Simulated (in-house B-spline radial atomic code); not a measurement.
Orbital energies and mean radii along the 73-electron series, configuration [Xe] 4f14 5d5. The effective charge is n√(-2ε), a non-relativistic measure. Computed with a radial B-spline atomic code at the basis-set limit: Dirac-Hartree-Fock, average of the configuration, finite nuclei.

For ions that NIST doesn't list, the configuration is carried over from the isoelectronic series.

| ion | Z | energy of 4f5/2 (Eh) | mean radius of 4f5/2 (bohr) | energy of 5d5/2 (Eh) | mean radius of 5d5/2 (bohr) | effective charge of 4f5/2 |
| --- | --- | --- | --- | --- | --- | --- |
| Pu21+ | 94 | -33.838 | 0.33312 | -19.61 | 0.76398 | 32.906 |
| Am22+ | 95 | -36.154 | 0.32645 | -21.039 | 0.74513 | 34.014 |
| Cm23+ | 96 | -38.536 | 0.32007 | -22.512 | 0.72728 | 35.116 |
| Bk24+ | 97 | -40.983 | 0.31394 | -24.026 | 0.71035 | 36.214 |
| Cf25+ | 98 | -43.495 | 0.30806 | -25.583 | 0.69427 | 37.307 |
| Es26+ | 99 | -46.07 | 0.30241 | -27.182 | 0.67896 | 38.396 |
| Fm27+ | 100 | -48.711 | 0.29697 | -28.823 | 0.66437 | 39.481 |
| Md28+ | 101 | -51.415 | 0.29174 | -30.505 | 0.65045 | 40.562 |
| No29+ | 102 | ? | ? | ? | ? | ? |
| Lr30+ | 103 | ? | ? | ? | ? | ? |
| Rf31+ | 104 | -59.912 | 0.27713 | -35.803 | 0.61219 | 43.786 |
| Db32+ | 105 | -62.871 | 0.27259 | -37.652 | 0.60049 | 44.854 |
| Sg33+ | 106 | -65.895 | 0.2682 | -39.543 | 0.58925 | 45.92 |
| Bh34+ | 107 | ? | ? | ? | ? | ? |
| Hs35+ | 108 | -72.131 | 0.25985 | -43.449 | 0.56806 | 48.044 |
| Mt36+ | 109 | -75.344 | 0.25587 | -45.464 | 0.55805 | 49.102 |
| Ds37+ | 110 | -78.621 | 0.25202 | -47.52 | 0.54841 | 50.158 |
| Rg38+ | 111 | -81.96 | 0.24828 | -49.617 | 0.53911 | 51.212 |

Problem. Fill in the row of No29+.

Solution. energy of 4f5/2 (Eh): -54.183; mean radius of 4f5/2 (bohr): 0.28669; energy of 5d5/2 (Eh): -32.229; mean radius of 5d5/2 (bohr): 0.63714; effective charge of 4f5/2: 41.64.

Problem. Fill in the row of Lr30+.

Solution. energy of 4f5/2 (Eh): -57.016; mean radius of 4f5/2 (bohr): 0.28183; energy of 5d5/2 (Eh): -33.995; mean radius of 5d5/2 (bohr): 0.6244; effective charge of 4f5/2: 42.714.

Problem. Fill in the row of Bh34+.

Solution. energy of 4f5/2 (Eh): -68.981; mean radius of 4f5/2 (bohr): 0.26396; energy of 5d5/2 (Eh): -41.475; mean radius of 5d5/2 (bohr): 0.57845; effective charge of 4f5/2: 46.983.

Problem. How does the screening of 4f5/2 change?

Solution. Z less the effective charge goes from 61.09 at Z = 94 to 59.79 at Z = 111; as the effective charge is taken from the energy by the non-relativistic formula, relativistic binding enters this too.

Timing: 18 timed runs behind this needed 0.77 to 2 s of wall time each (median 1.2 s), on one thread (processor not recorded).
